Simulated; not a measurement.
## One reagent, a row of partners

Four-centre ligand exchange: BCl₃ ([Cl][B]([Cl])[Cl]) meets different reagents, and the same bond of it breaks. Each row is one chosen step, not always the lowest open to these reactants.

Gas-phase electronic energies, without zero-point energy, by CCSD(T) at an estimated basis limit (MP2 extrapolated from triple and quadruple zeta, plus CCSD(T) − MP2 in triple zeta); the program, def2-TZVPP and QZVPP, frozen cores, on PBE0-D4/def2-TZVP structures. Extrapolation: Hartree–Fock as exp(−7.88 √X), correlation as X^−2.97. All energies, in kJ/mol, count from the separated reactants, without counterpoise correction; the start and end structures are the complexes reached by relaxing down from the saddle, and deeper ones may exist. Brackets give SMILES, or, where every atom is bracketed, only which atoms are joined. Steps whose reference was doubtful or whose search ended elsewhere are left out.

| reactants | products | broken | formed | start structure | saddle | end structure | saddle by PBE-D4/TZ |
| --- | --- | --- | --- | --- | --- | --- | --- |
| Si₄H₁₀O ([OH][Si]([SiH3])([SiH3])[SiH3]) + BCl₃ ([Cl][B]([Cl])[Cl]) | BSi₄H₉Cl₂O ([SiH3][Si]([SiH3])([SiH3])[O][B]([Cl])[Cl]) + HCl | B–Cl, H–O | B–O, Cl–H | -58.2 | 31.7 | -83.3 | 12.3 |
| BCl₃ ([Cl][B]([Cl])[Cl]) + CH₅N ([CH3][NH2]) | CH₄BCl₂N ([CH3][NH][B]([Cl])[Cl]) + HCl | B–Cl, H–N | B–N, Cl–H | -142.5 | 2.7 | -74.6 | -13.6 |
| BCl₃ ([Cl][B]([Cl])[Cl]) + SiH₄O ([OH][SiH3]) | BSiH₃Cl₂O ([SiH3][O][B]([Cl])[Cl]) + HCl | B–Cl, H–O | B–O, Cl–H | -37.3 | 44.9 | -73.9 | 23.8 |
| BCl₃ ([Cl][B]([Cl])[Cl]) + HF | BCl₂F ([F][B]([Cl])[Cl]) + HCl | B–Cl, F–H | B–F, Cl–H | -7.7 | 77.3 | -62.2 | 45.7 |
| BCl₃ ([Cl][B]([Cl])[Cl]) + NH₃ | BNH₂Cl₂ ([NH2][B]([Cl])[Cl]) + HCl | B–Cl, H–N | B–N, Cl–H | -114.8 | ? | -57.7 | 3.4 |
| BCl₃ ([Cl][B]([Cl])[Cl]) + H₂O₂ ([OH][OH]) | BHCl₂O₂ ([OH][O][B]([Cl])[Cl]) + HCl | B–Cl, H–O | B–O, Cl–H | -35.9 | 63.0 | -49.9 | 32.7 |

Problem. Fit a straight line of the saddle against the PBE-D4 saddle to the 5 complete rows, and use it to predict the missing value.

Solution. Means: x̄ = 20.2, ȳ = 43.9. Σ(x − x̄)(y − ȳ) = 2583 and Σ(x − x̄)² = 2024, so the slope is 1.276 (correlation 1.00). For x = 3.4: y = 43.9 + 1.276 × (3.4 − (20.2)) = 22.5 kJ/mol. The calculation gives 27.2 kJ/mol, so the line misses by 4.7 kJ/mol.

Above its own start structure that saddle lies 142.0 kJ/mol.

Problem. How do the PBE-D4 saddles lie against the coupled-cluster estimate?

Solution. All lower, by 16.3 to 31.6 kJ/mol.

T1 diagnostic: at most 0.014.

For scale, one of the runs: CCSD(T)/def2-TZVPP, 496 basis functions, launched by `dft run in.yaml --threads 4 --pin off --events-out ev --progress --plain --max-ram 63488MiB --backend cuda --devices 0, --max-vram 37GiB`. Hardware: 4 CPU threads of an AMD EPYC 7R13 and a share of one NVIDIA H100, shared host. Wall time 30 s; peak host memory 1.4 GiB.
